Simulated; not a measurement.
Results of a calculation; reference values are marked as such.
Np48+, configuration [Kr] 4d9 (the NIST ground configuration).

Level of theory: Dirac Kohn-Sham, LB94 model potential, spin-unpolarised, spherical densities, finite nucleus; open shells fill j = l - 1/2 first; Fermi nuclear charge, rms radius 5.7436 fm (a radial shooting solver on a logarithmic mesh with Libxc functionals).

Energy parts (hartree):
kinetic: 33996.3726
electron-nucleus: -66856.0110
Hartree: 5943.9465
(The LB94 potential has no energy functional, so no total or exchange-correlation energy is given.)

Orbitals (lengths in bohr, moments of r in powers of bohr; <r^-3> diverges for s and p1/2):
orbital	occ.	eigenvalue (hartree)	<r^-3>	<r^2>	<r^4>	<r>
1s1/2	2	-4461.444	-	0.0002535	1.843e-07	0.01343
2s1/2	2	-906.4445	-	0.003724	0.00002482	0.05552
2p1/2	2	-878.8691	-	0.002553	0.00001409	0.04483
2p3/2	4	-729.3841	36950	0.003715	0.00002713	0.05521
3s1/2	2	-292.1614	-	0.02375	0.0008515	0.1437
3p1/2	2	-279.4793	-	0.02126	0.0007166	0.1347
3p3/2	4	-244.3899	9402	0.02703	0.001132	0.1526
3d3/2	4	-224.1450	1670	0.02023	0.0007090	0.1315
3d5/2	6	-217.0443	1278	0.02174	0.0008068	0.1368
4s1/2	2	-128.5982	-	0.09862	0.01363	0.2956
4p1/2	2	-122.9073	-	0.09634	0.01326	0.2910
4p3/2	4	-111.9794	3012	0.1159	0.01895	0.3198
4d3/2	4	-103.0084	533.4	0.1086	0.01735	0.3077
4d5/2	5	-100.8196	400.6	0.1139	0.01902	0.3155

The highest occupied level is 4d5/2 at -2743.4 eV. Summed over all electrons, <r^2> = 2.295 bohr^2, which gives a Langevin (diamagnetic) susceptibility term of -1.82 x 10^-6 cm^3/mol. The electron density at the nucleus is 6.756e+06 e/bohr^3. The density falls to 0.001 e/bohr^3 at r = 0.89 bohr.

Cost: the run behind this needed 0.21 s of wall time on one thread (processor not recorded).
